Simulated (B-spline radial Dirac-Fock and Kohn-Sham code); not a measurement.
**Form factor and incoherent scattering function of Md⁴³⁺**

System: Md⁴³⁺, 1s2 2s2 2p6 3s2 3p6 3d10 4s2 4p6 4d10 4f12.

The run's input, task.json:

```json
{"items": [{
  "Z": 101,
  "q": 43,
  "cfg": [[1, 0, 2], [2, 0, 2], [2, 1, 6], [3, 0, 2], [3, 1, 6], [3, 2, 10], [4, 0, 2], [4, 1, 6], [4, 2, 10], [4, 3, 12]],
  "A": 258,
  "rrms": 5.8921,
  "do": ["scatter"],
  "s": [0.0, 0.05, 0.1, 0.15, 0.2, 0.25, 0.3, 0.35, 0.4, 0.45, 0.5, 0.6, 0.7, 0.8, 0.9, 1.0, 1.1, 1.2, 1.4, 1.6, 1.8, 2.0, 2.5, 3.0, 3.5, 4.0, 5.0, 6.0],
  "pz": [0, 0.1, 0.2, 0.3, 0.4, 0.5, 0.6, 0.8, 1.0, 1.2, 1.4, 1.6, 1.8, 2.0, 2.5, 3.0, 4.0, 5.0, 7.0, 10.0, 15.0, 20.0, 30.0, 40.0, 60.0, 100.0],
  "hv_scatter": [5000, 8047.8, 17479.3, 20000, 50000, 100000, 500000, 1000000]
}]}
```

Launch: `python xray_run.py task.json out`

The computed values come from a radial atomic solver: relativistic Hartree-Fock (Dirac-Fock) wave functions, averaged over the configuration. f₀ is the Fourier transform of the spherical electron density, S the Waller-Hartree incoherent function, and s = sin θ/λ. The electron scattering factor follows from the Mott-Bethe formula f_e = 0.023934 Å⁻¹·(Z − f₀)/s².

```
s (Å⁻¹)      f₀       S  f_e (Å)
      0  58.000   0.000        –
   0.05  57.941   0.041  412.228
    0.1  57.765   0.165  103.478
   0.15  57.474   0.369   46.300
    0.2  57.069   0.651   26.286
   0.25  56.555   1.008   17.020
    0.3  55.935   1.437   11.984
   0.35  55.216   1.931    8.945
    0.4  54.403   2.485    6.970
   0.45  53.502   3.095    5.614
    0.5  52.521   3.753    4.641
    0.6  50.350   5.189    3.367
    0.7  47.954   6.745    2.591
    0.8  45.402   8.373    2.079
    0.9  42.760  10.030    1.721
      1  40.092  11.683    1.458
    1.1  37.453  13.305    1.257
    1.2  34.894  14.879    1.099
    1.4  30.164  17.846    0.865
    1.6  26.108  20.561    0.700
    1.8  22.796  23.053    0.578
      2  20.192  25.363    0.484
    2.5  16.041  30.526    0.325
      3  13.719  34.879    0.232
    3.5  11.960  38.390    0.174
      4  10.341  41.147    0.136
      5   7.629  45.112    0.089
      6   5.957  47.881    0.063
```

f₀ starts at the number of electrons, 58, and has fallen to half at s ≈ 1.46 Å⁻¹. The sum of ⟨r²⟩ over the electrons is 3.195 bohr². For an ion f_e diverges as s goes to zero, because of the net charge.
